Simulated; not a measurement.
The numbers below are computed, except where a source is named.
U+, 91 electrons, occupied as [Rn] 5f4 7s1 (not the ground configuration). Level of theory: Dirac Kohn-Sham, PBE, spin-unpolarised, spherical densities, finite nucleus; open shells fill j = l - 1/2 first; Fermi nuclear charge, rms radius 5.8571 fm (a radial shooting solver on a logarithmic mesh with Libxc functionals).

Spin-orbit splittings of the eigenvalues, e(l+1/2) - e(l-1/2), with zeta = 2 splitting/(2l+1) and mean radii in bohr:

shell,occ.,splitting (eV),zeta (eV),<r> j=l-1/2,<r> j=l+1/2
2p,6,3827,2551,0.04577,0.05599
3p,6,881.6,587.8,0.1382,0.1566
3d,10,179.0,71.58,0.1351,0.1405
4p,6,229.8,153.2,0.3183,0.3548
4d,10,42.28,16.91,0.3516,0.3626
4f,14,11.01,3.146,0.3521,0.3575
5p,6,54.19,36.13,0.6955,0.7750
5d,10,8.001,3.200,0.8708,0.8994
5f,4,0.7430,0.2123,1.581,1.655
6p,6,8.437,5.625,1.677,1.925

Timing: the run behind this took 0.17 s (wall time) on one thread (processor not recorded).
